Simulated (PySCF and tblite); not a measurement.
Values are calculated unless marked as measured or tabulated.
C6H6O2, numbered as in [CH3:1][C:2](=[O:3])[c:4]1[cH:5][cH:6][o:7][cH:8]1.

Conformers came from 90 starts (ETKDG and KDG, MMFF94s, GFN2-xTB); geometries are PBE0-D3(BJ)/def2-SVP. Energies: PBE0-D3(BJ)/def2-TZVP (IEF-PCM, chloroform), with GFN2-xTB thermal terms (modes under about 100 cm⁻¹ blended into free rotors). Symmetry numbers and mirror images are counted. Conformers within 3 kcal/mol (GFN2-xTB free energy) were kept, 7 at most. GIAO shieldings: wB97X-D/pcSseg-1 (IEF-PCM, chloroform). Shifts are against TMS (¹H), TMS (¹³C) at the same level. (PySCF 2.14, tblite 0.8.)

(1) What shifts does this protocol give at 298.15 K under fast conformational exchange?

(2) How do the conformers differ?

(3) Which signal moves most, for its nucleus, between 180 and 400 K through the change of populations alone?

Shifts are unscaled: against experiment ¹³C can be off by 15 ppm or more and ¹H by 0.8 ppm.

Answers

(1) ¹H: 8.12 (H8, 1H), 7.56 (H6, 1H), 7.12 (H5, 1H), 2.55 (H1, 3H) ppm. ¹³C: 200.2 (C2), 155.3 (C8), 150.4 (C6), 133.4 (C4), 117.0 (C5), 31.1 (C1) ppm.

(2) Torsions listed: O3–C2–C4–C5.
```tsv
conformer	shape	weight %
1	0°	76.8
2	180°	23.2
```

| signal | 1 | 2 | average |
| --- | --- | --- | --- |
| H1 | 2.55 | 2.55 | 2.55 |
| H5 | 7.16 | 6.98 | 7.12 |
| H6 | 7.57 | 7.55 | 7.56 |
| H8 | 8.09 | 8.24 | 8.12 |
| C1 | 30.9 | 32.0 | 31.1 |
| C2 | 199.9 | 201.1 | 200.2 |
| C4 | 133.6 | 132.6 | 133.4 |
| C5 | 116.8 | 117.4 | 117.0 |
| C6 | 150.4 | 150.4 | 150.4 |
| C8 | 155.3 | 155.1 | 155.3 |

(3) H5: 7.14 ppm at 180 K, 7.13 ppm at 230 K, 7.12 ppm at 298.15 K, 7.12 ppm at 330 K, 7.11 ppm at 400 K. Exchange is taken as fast throughout; ring flips and hindered rotations can be slow on the NMR time scale at the lower temperatures.

Time and hardware: the run behind this (14 atoms in its input) took 3.3 min of wall time on one thread of AMD EPYC 7B13. The host was shared with other jobs.
